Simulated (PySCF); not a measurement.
# Finite-field polarisability of B⁻ (boron, charge -1)

[He] 2s2 2p2, high-spin 3P determinant. All numbers are calculated (PySCF 2.14, the spin-free X2C one-electron Hamiltonian (Gaussian nucleus), in x2c-TZVPPall with one added diffuse shell each of s, p, d type (6s4p3d1f, 40 functions)). Frozen: 1s2. Energy changes in a uniform field (μhartree):

```tsv
axis	F (au)	HF	MP2	CCSD	CCSD(T)
x	0.002	-104.409	-109.676	-111.187	-113.668
x	0.004	-417.682	-438.746	-444.749	-454.670
y	0.0012	-108.679	-109.925	-126.726	-131.425
y	0.0024	-443.431	-439.608	-511.486	-529.093
```

By symmetry the remaining axis equals y.

(1) Derive α along x at CCSD(T) from the two fields.

(2) And the mean polarisability at each level?

The polarisability of an anion needs two sets of diffuse s and p functions; this basis lacks them, so these values show the method and not the converged property.

## Answers

(1) With ΔE = −αF²/2 − γF⁴/24, α = −(16 ΔE(F) − ΔE(2F))/(6F²) = 56.83 bohr³.

(2) The components xx, yy, zz at CCSD(T) are 56.83, 182.1, 182.1, the third axis being equal by symmetry to one of the two computed. Means: HF 117.4, MP2 120.1, CCSD 135.5, CCSD(T) 140.4 bohr³.
